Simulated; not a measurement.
Reactions of `O=CO[SiH2][SiH3]`.

Program: an electronic-structure code. Geometries: PBE0-D4/def2-TZVP. ΔE: electronic, gas phase. CCSD(T)/CBS adds triple-zeta CCSD(T) − MP2 to the extrapolated MP2 energy (def2 sets, frozen cores). This one scheme is used for every species. DFT in def2-TZVPP. For Ga, Se outer-core shells are correlated without core-valence functions, which leaves a few kJ/mol of doubt a bond. Scalar relativity is left out up to krypton. Each species was taken in one conformer, which may not be the lowest.

```csv
reaction,B2PLYP (kcal/mol),CCSD(T)/CBS(def2) (kcal/mol)
`O=CO[SiH2][SiH3]` + `[NH2][AlH][SeH]` → `[SiH3][NH][AlH][SeH]` + `O=CO[SiH3]`,-13.8,-13.4
`O=CO[SiH2][SiH3]` + `O[SiH2]F` → `F[SiH2]O[SiH2][SiH3]` + `O=CO`,-4.9,-4.4
`O=CO[SiH2][SiH3]` + `[OH][Ga]([Cl])[Cl]` → `[SiH3][O][Ga]([Cl])[Cl]` + `O=CO[SiH3]`,-24.8,-23.5
`O=CO[SiH2][SiH3]` + `BN` → `BN[SiH3]` + `O=CO[SiH3]`,-10.0,-9.3
```

Largest T1 diagnostic: 0.016, for `O=CO`.

Wall times of runs on species here: PBE0-D4/def2-TZVP vibrational analysis (9 runs), 9 s to 2.8 min each. They ran on 2 to 4 threads of various AMD EPYC and Arm Neoverse processors (where recorded). Some shared hosts; development build.
